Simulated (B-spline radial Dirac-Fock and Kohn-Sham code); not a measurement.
# f′ and f″ of Md, 8.0478 keV to 74.26 keV

Method: the dispersion relation over Dirac-Hartree-Slater subshell photoionisation cross sections, with the Kissel-Pratt high-energy constant (isolated atom, no bound-bound lines or fine structure). Computed with a radial finite-basis atomic code. The forward scattering factor is f₀ + f′ + i f″.

Edges near this range: L1 28437.2 eV, L2 27598.5 eV, L3 21384.1 eV, M1 7412.0 eV, M2 7010.2 eV.

| hν (eV) | λ (Å) | f′ (e) | f″ (e) |
| --- | --- | --- | --- |
| 8047.8 | 1.541 | ? | ? |
| 9251.7 | 1.340 | -5.050 | 15.638 |
| 11940 | 1.038 | -4.311 | 10.651 |
| 12000 | 1.033 | -4.312 | 10.570 |
| 15000 | 0.8266 | -4.788 | 7.507 |
| 17479.3 | 0.7093 | -5.645 | 5.922 |
| 19100 | 0.6491 | -6.572 | 5.156 |
| 22162.9 | 0.5594 | -8.058 | 9.376 |
| 24209.8 | 0.5121 | -6.054 | 8.087 |
| 26050 | 0.4759 | -6.017 | 7.143 |
| 26900 | 0.4609 | -6.589 | 6.762 |
| 28470 | 0.4355 | -7.452 | 10.230 |
| 30000 | 0.4133 | -4.522 | 9.471 |
| 37410 | 0.3314 | -2.092 | 6.775 |
| 39470 | 0.3141 | -1.867 | 6.236 |
| 40000 | 0.3100 | -1.821 | 6.108 |
| 43510 | 0.2850 | -1.607 | 5.356 |
| 57620 | 0.2152 | -1.447 | 3.426 |
| 66890 | 0.1854 | -1.539 | 2.692 |
| 71930 | 0.1724 | -1.606 | 2.391 |
| 74260 | 0.1670 | -1.639 | 2.270 |

Problem. What are f′ and f″ at Cu Kα (8047.8 eV)?

Solution. f′ = -6.588 and f″ = 19.209 electrons. By the optical theorem f″ corresponds to a photoabsorption cross section 2 rₑ λ f″ = 167000 b.
